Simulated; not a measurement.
`C[Se][SiH3]` + dimethylamine → `CN(C)C` + `[SiH3][SeH]`  (substitution at a C–Se bond)

Isolated molecules relaxed with PBE0-D4/def2-TZVP; ΔE leaves out vibrations. CCSD(T)/CBS is the MP2 limit (def2-TZVPP, def2-QZVPP) plus CCSD(T) − MP2 in def2-TZVPP, frozen cores. Functionals use def2-TZVPP. For Se outer-core shells are correlated without core-valence functions, which leaves a few kJ/mol of doubt a bond. Scalar relativity is left out up to krypton.

| level | ΔE (kcal/mol) | difference from CCSD(T)/CBS |
| --- | --- | --- |
| PBE-D4 | 2.7 | 0.4 |
| revPBE-D4 | 2.6 | 0.3 |
| B97M-V | 1.7 | -0.6 |
| r2SCANh-D4 | 2.1 | -0.2 |
| CAM-B3LYP-D4 | 1.4 | -0.9 |
| ωB97M-V | 2.0 | -0.3 |
| BLYP | 3.3 | 1.0 |
| BHLYP | 2.1 | -0.2 |
| RPA@PBE/def2-TZVPP | 1.7 | -0.6 |
| MP2/def2-SVP | -1.6 | -3.9 |
| CCSD/def2-SVP | -2.2 | -4.5 |
| CCSD(T)/def2-SVP | -2.3 | -4.6 |
| HF/def2-TZVPP | 2.2 | -0.1 |
| CCSD/def2-TZVPP | 1.9 | -0.4 |
| CCSD(T)/def2-TZVPP | 1.9 | -0.4 |
| MP2/def2-QZVPP | 2.6 | 0.3 |
| CCSD(T)/CBS | 2.3 | 0 |

(1) What do rigid-rotor, harmonic-oscillator terms from PBE0-D4/def2-TZVP frequencies (298.15 K, 1 bar) make of the CCSD(T)/CBS value? (Estimate.)

Largest T1 diagnostic among the species: 0.009.

Results:

(1) Computed: ΔZPE = -1.4 kcal/mol, ΔH = +0.5 kcal/mol, ΔS = -24 J/(mol·K), ΔG = +2.2 kcal/mol.

Leaving LDA and LC-ωPBE aside and taking each functional with its dispersion term where it has one, the values, not all of them listed here, spread over 1.4 kcal/mol, from CAM-B3LYP-D4 to BLYP-D4. LDA lies −3.6 kcal/mol from PBE without D4. At CCSD(T), def2-SVP lies −4.6 kcal/mol from the extrapolated value and def2-TZVPP −0.4 kcal/mol. From BLYP to BHLYP (50 % exact exchange), in def2-TZVPP and without D4, ΔE moves by −1.2 kcal/mol.

CCSD(T)/CBS has its own doubt, a few kJ/mol and more with outer-core shells, so smaller differences from it don't rank the levels.

Wall-clock times of runs on species here (6 to 13 atoms): revPBE-D4/def2-TZVPP single point (4 runs), 0.9 to 4.4 s each; PBE-D4/def2-TZVPP single point (4 runs), 1.1 to 5.5 s each; CCSD(T)/def2-SVP single point (4 runs), 0.95 to 8 s each; r2SCANh-D4/def2-TZVPP single point (4 runs), 2.1 to 11 s each; PBE0-D4/def2-TZVP relaxation (4 runs), 6.5 to 36 s each; PBE0-D4/def2-TZVP vibrational analysis (4 runs), 33 s to 4 min each. They ran on 2 to 4 threads of Intel Xeon Platinum 8488C (where recorded). Some hosts were shared, and the program was a development build.
